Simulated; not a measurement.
System: trihydroxysilane, sum formula H$_{4}$SiO$_{3}$, net charge 0, singlet state. 
Coordinates optimised at B3LYP-D3(BJ)/def2-TZVP:
```
Si
O 1 1.6348
H 2 0.9613 1 118.22
O 1 1.6377 2 109.18 3 45.11
H 4 0.9606 1 117.30 2 -147.25
O 1 1.6461 2 114.28 3 -72.19
H 6 0.9602 1 118.55 2 -64.93
H 1 1.4697 2 104.43 3 166.63
```

Property: atomisation energy (electronic, to ground-state atoms); the coupled-cluster value holds the core correlation from cc-pwCVTZ, in kcal/mol. Correlated levels leave the core frozen unless marked. UHF or UKS for open shells. Spin-orbit coupling is left out. No relativistic terms. CBS marks a two-point X^-3 extrapolation of the correlation energy; Hartree-Fock from the larger set.

Level to compare with: CCSD(T)/CBS(cc-pV(T+d)Z,cc-pV(Q+d)Z) plus the core term, 759.3 kcal/mol. It is a level with limits of its own, and the differences hold the functionals' basis error too.

Problem. Rank these functionals by how close they come to CCSD(T)/CBS(cc-pV(T+d)Z,cc-pV(Q+d)Z), closest first: BHLYP/def2-TZVPD; B3LYP/def2-TZVPD; PBE/def2-TZVPD.

Solution. PBE/def2-TZVPD (GGA, 751.9 kcal/mol, difference -7.4), B3LYP/def2-TZVPD (global hybrid, 739.1 kcal/mol, difference -20.2), BHLYP/def2-TZVPD (global hybrid, 712.7 kcal/mol, difference -46.6)
